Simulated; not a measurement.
`N=C=C[SiH2][SiH3]` and `CC=C=N` differ in one atom or group.

PBE0-D4/def2-TZVP geometries, multiplicity 1. Each molecule was computed in one conformer, which needn't be the lowest.

| property | `N=C=C[SiH2][SiH3]` |
| --- | --- |
| HOMO–LUMO gap (PBE/def2-TZVPP) / eV | 4.43 |
| size of the dipole moment (ωB97M-V/def2-TZVPP) / D | 1.59 |
| HOMO energy (PBE0/def2-TZVPP) / eV | -6.93 |
| LUMO energy (PBE0/def2-TZVPP) / eV | -0.38 |
| size of the dipole moment (B3LYP/def2-TZVPP) / D | 1.54 |
| size of the dipole moment (PBE/def2-TZVPP) / D | 1.52 |

Task: What does the change do to each property? (Estimate.)

Result: Computed: 
```
                                          property  `CC=C=N`  shift
               HOMO–LUMO gap (PBE/def2-TZVPP) / eV      4.20  -0.23
size of the dipole moment (ωB97M-V/def2-TZVPP) / D      1.64   0.05
                HOMO energy (PBE0/def2-TZVPP) / eV     -6.50   0.43
                LUMO energy (PBE0/def2-TZVPP) / eV     -0.03   0.35
  size of the dipole moment (B3LYP/def2-TZVPP) / D      1.63   0.09
    size of the dipole moment (PBE/def2-TZVPP) / D      1.55   0.03
```

With PBE0 the HOMO rises by 0.43 eV and the LUMO rises by 0.35 eV, so the gap narrows by about 0.08 eV. PBE moves the HOMO by 0.49 eV and ωB97M-V by 0.33 eV. The zero-point energy changes by -10.6 kJ/mol with -9 modes. Dipoles are sizes alone; their direction can turn.

Positive LUMOs are unbound, so they and the gaps depend on the basis.

B3LYP here is the variant with VWN-RPA as its local correlation; programs differ in this.

Wall-clock times of runs on species here (9 to 12 atoms): PBE0-D4/def2-TZVPP single point (2 runs), 1.9 to 2.5 s each; B97M-V/def2-TZVPP single point (2 runs), 4.3 to 9 s each; wB97M-V/def2-TZVPP single point (2 runs), 6.5 to 10 s each; PBE0-D4/def2-TZVP relaxation (2 runs), 33 to 38 s each; PBE0-D4/def2-TZVP vibrational analysis (2 runs), 99 s to 1.7 min each. They ran on 2 to 4 threads of Arm Neoverse V1 or Intel Xeon 6975P-C. The hosts were shared, and the program was a development build.
